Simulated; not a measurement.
Spin states of [Al(Me)2H]+, started from a rough parent molecule geometry. Each multiplicity (2, 4) was relaxed separately from this start (or a copy with other small noise):

```xyz
10

Al     0.5473    -0.1244    -0.3197
C     -0.3814    -1.7166     0.3866
H     -0.3655    -2.5754    -0.2147
H     -1.5327    -1.4748     0.5281
H     -0.0404    -1.9980     1.3998
C      0.0433     1.8071    -0.1907
H      0.7062     2.4121    -0.7764
H      0.1399     2.1379     0.8318
H     -0.9670     1.9779    -0.4643
H      1.8503    -0.4458    -1.1804
```

Charge 1. Energies are electronic, without zero-point terms. Only these multiplicities were tried. The multiplicity alone is fixed; the spatial state is the one that the search reached.

### Question
Give the order of the spin states from B3LYP (VWN5)/def2-TZVP (unrestricted).

### Answer
Doublet < quartet. The doublet lies lowest; the quartet follows 67.7 kcal/mol above it.

```json
[
 {"state": "doublet", "ΔE (kcal/mol)": "0.0", "<S²>": "0.76", "point group": "Cs", "bonding": "same bonds, planar with angles of 105°, 108° and 147°", "Hessian": "minimum"},
 {"state": "quartet", "ΔE (kcal/mol)": "67.7", "<S²>": "3.76", "point group": "Cs", "bonding": "same bonds, pyramidal, angles summing to 265°", "Hessian": "minimum"}
]
```

- doublet: distances Al1–C2 1.941 Å, Al1–C6 2.244 Å, Al1–H10 1.559 Å; angles at Al1 105, 108, 147°.
- quartet: distances Al1–C2 2.320 Å, Al1–C6 2.320 Å, Al1–H10 1.663 Å; angles at Al1 85, 85, 96°.
